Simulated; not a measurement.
The numbers below are computed, except where a source is named.
U II, configuration [Rn] 5f4 7s1 (not the ground configuration). Code: a radial shooting solver on a logarithmic mesh with Libxc functionals. Model: scalar-relativistic Kohn-Sham, BLYP, spin-polarised, spherical densities, point nucleus; open shells are filled with parallel spins first (spin-orbit coupling, left out, can overturn this in heavy ions).

Radial electron density D(r) = 4 pi r^2 rho(r):

```
   r/bohr * D(r) (the largest magnitude, 178, reaches the edge; | marks zero)
0.0005463 |  *
0.0007524 |    *
 0.001036 |      *
 0.001416 |          *
 0.001949 |              *
 0.002684 |                     *
 0.003697 |                            *
 0.005091 |                                   *
 0.006955 |                                       *
 0.009578 |                                        *
  0.01319 |                                     *
  0.01816 |                                   *
  0.02502 |                                         *
  0.03445 |                                                    *
  0.04706 |                                                      *
  0.06481 |                                             *
  0.08925 |                                              *
   0.1229 |                                                     *
   0.1693 |                                      *
   0.2312 |                                 *
   0.3185 |                                     *
   0.4386 |                    *
   0.6039 |            *
   0.8317 |         *
    1.136 |    *
    1.565 |  *
    2.155 |*
    2.968 *
    4.087 *
    5.583 *
    7.689 *
    10.59 *
```

D(r) has 4 maxima, at r = 0.00856, 0.0424, 0.118, 0.292 bohr, and minima at 0.0173, 0.0748, 0.208 bohr, inside which lie 1.85, 10.85, 30.07 electrons.

Cost: the calculation behind this took 0.41 s of wall time on one thread (processor not recorded).
